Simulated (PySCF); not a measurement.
Excitations are Tamm–Dancoff values on a coarser integration grid. The basis has no diffuse functions, so Rydberg states are missing or too high.

Cartesian coordinates (Å):
```xyz
11

C      1.2496    -0.4066    -0.4043
C      0.6003     0.8646     0.0430
N     -0.5862     1.0594     0.4269
C     -1.5149    -0.0507     0.4688
H      1.6519    -0.2814    -1.4142
H      2.1025    -0.6329     0.2432
H      0.5735    -1.2600    -0.4005
H      1.2508     1.7445     0.0351
H     -1.6545    -0.5120    -0.5155
H     -1.1882    -0.8346     1.1614
H     -2.4857     0.3107     0.8087
```
Charge 0, spin multiplicity 1.

Task: Predict the brightest of the four lowest singlets (TDA), S1–T1 gap (TDA) and HOMO–LUMO gap from PBE0-D4/def2-TZVP (PySCF).

Result: 
The brightest of the four lowest singlets (TDA) is 8.08 eV. The S1–T1 gap (TDA) is 0.89 eV and the HOMO–LUMO gap is 6.94 eV.
